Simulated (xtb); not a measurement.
Input for xtb:
```
$ xtb mol.xyz --gfn 1 --chrg -1 --uhf 4 --json

# file mol.xyz
15

C      0.15440804     1.18134810    -0.96239421
C      0.06778633     0.03155092     0.15198569
C      0.56023097    -1.27711939    -0.63303642
C     -1.43442923    -0.17806727     0.43828225
N      0.71118369     0.29712686     1.34158682
H     -0.42593634     0.94049952    -1.85776302
H     -0.21990730     2.11265907    -0.53884290
H      1.19501760     1.33253437    -1.25114456
H      0.48167996    -2.13754304     0.03055132
H     -0.02804130    -1.46994095    -1.53483936
H      1.60655609    -1.16055783    -0.91714815
H     -1.55664959    -1.00502235     1.13476618
H     -1.84095740     0.71730888     0.90402763
H     -1.99577242    -0.39299557    -0.47436745
H      1.71774819     0.43689573     1.14462862
```

**Question.** What does this run give for the total energy, partial charges in atom order?

**Answer.** 
| Item | Value |
|---|---|
| total energy | -16.6850 Eh |
| partial charges in atom order | C1 0.02, C2 0.24, C3 0.02, C4 0.02, N5 -0.29, H6 -0.10, H7 -0.11, H8 -0.14, H9 -0.11, H10 -0.10, H11 -0.14, H12 -0.12, H13 -0.12, H14 -0.12, H15 0.04 |
